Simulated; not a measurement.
Harmonic frequencies (cm⁻¹) at PBE0-D4/def2-TZVP from the program: 74, 83, 85, 110, 141, 226, 266, 330, 373, 441, 555, 726, 748, 772, 836, 869, 921, 1147, 1183, 1214, 1481, 1493, 1500, 1937, 1947, 2194, 3016, 3082, 3121, 3894.

Each molecule was computed in one conformer, which needn't be the lowest.

(1) Which molecule is it?
A. `CO[SiH](O)[GaH2]`
B. `CN1C[SiH2]1`
C. `NC(F)[B](F)[AlH2]`
D. `C=CC1=C[SiH2]1`

Answers

(1) A.

Wall times of runs on species here: PBE0-D4/def2-TZVP vibrational analysis (4 runs), 1.9 to 3.3 min each. They ran on 2 to 4 threads of various AMD EPYC, Arm Neoverse and Intel Xeon processors (where recorded), plus one NVIDIA H100 GPU for one of the runs. Some shared hosts and GPUs; development build.
